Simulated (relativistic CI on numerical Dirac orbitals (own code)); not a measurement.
## Slater and spin-orbit integrals, Es²⁷⁺

Calculated at this level of theory: Dirac-Coulomb-Breit CI, KLI orbitals optimised for each configuration, QED by a radiative potential, unscaled Slater integrals (own radial code, finite nucleus).

Slater integrals F^k, G^k are unscaled and averaged over j, outside the closed core [Kr] 4d10 4f14; ζ comes from projecting the Hamiltonian with its Breit term on Σ l·s of the shell.

- 5s2 5p6 5d4: F^2(5d,5d) = 156530, F^4(5d,5d) = 108380, ζ(5d) = 56725 cm⁻¹; <r>(5d) = 0.6666, <r^2>(5d) = 0.4992 (bohr units).
- 5s2 5p6 5d3 5f: F^2(5d,5d) = 156550, F^4(5d,5d) = 108380, ζ(5d) = 56920, F^2(5d,5f) = 146740, F^4(5d,5f) = 100360, G^1(5d,5f) = 181770, G^3(5d,5f) = 116820, G^5(5d,5f) = 85484, ζ(5f) = 9156.3 cm⁻¹; <r>(5d) = 0.6663, <r^2>(5d) = 0.4988, <r>(5f) = 0.7258, <r^2>(5f) = 0.5968 (bohr units).
- 5s2 5p5 5d5: ζ(5p) = 559030, F^2(5d,5d) = 156620, F^4(5d,5d) = 108430, F^2(5p,5d) = 161870, G^1(5p,5d) = 200330, G^3(5p,5d) = 128120, ζ(5d) = 56961 cm⁻¹; <r>(5p) = 0.6075, <r^2>(5p) = 0.4134, <r>(5d) = 0.6661, <r^2>(5d) = 0.4985 (bohr units).

**Question.** Give the Racah parameters of the d shell in 5s2 5p6 5d4.

**Answer.** B = F²/49 − 5F⁴/441 = 1966 cm⁻¹ and C = 35F⁴/441 = 8601 cm⁻¹.

Averages of the first 10 configurations, taken without configuration mixing, which lowers the lowest level and can move excited configurations by several eV; other configurations of the list can lie among them:

```
    Configuration  Parity  States  Average energy above the lowest level (eV)
      5s2 5p6 5d4    even     210                                        44.5
   5s2 5p6 5d3 5f     odd    1680                                       207.7
      5s2 5p5 5d5     odd    1512                                       217.6
   5s2 5p6 5d3 6s    even     240                                       217.8
   5s2 5p6 5d3 5g    even    2160                                       353.5
       5s 5p6 5d5    even     504                                       374.5
   5s2 5p6 5d3 6p     odd     720                                       282.8
5s2 5p6 5d2 5f 6s     odd    1260                                       382.3
    5s 5p6 5d4 5f     odd    5880                                       536.7
5s2 5p6 5d2 6s 6p     odd     540                                       457.7
```

Time and hardware: the run behind this took 2.2 s (wall time) on one thread of Intel Xeon 6975P-C (Granite Rapids). The host was shared, so the time is rough.
